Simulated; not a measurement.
Q: The mean radii <r> (bohr) of the occupied orbitals of an atom or ion are listed with their occupations. Method: scalar-relativistic Kohn-Sham, LB94 model potential, spin-polarised, spherical densities, finite nucleus; Fermi nuclear charge, rms radius of each element as measured or else 0.836 A^(1/3) + 0.57 fm; computed with a radial shooting solver on a logarithmic mesh with Libxc functionals.

orbital  occ.      <r>
1s          2  0.01502
2s          2  0.06314
2p          6  0.05786
3s          2   0.1627
3p          6   0.1654
3d         10   0.1499
4s          2   0.3545
4p          6   0.3781
4d         10   0.3916
4f         14   0.3882

Name the element and its charge. Open shells, if any, are filled with parallel spins first.

A: Z = 86, radon, charge +26: Rn26+ in [Kr] 4d10 4f14. The 1s radius gives Z: for a bare nucleus <r> = (2 gamma + 1)/(2Z) with gamma = sqrt(1 - (Z/c)^2), 0.01487 bohr for Z = 86, and screening makes it slightly larger (0.01502 here). The occupations add up to 60, and the charge is Z minus that.

Time and hardware: the calculation behind this needed 0.42 s of wall time on one thread (processor not recorded).
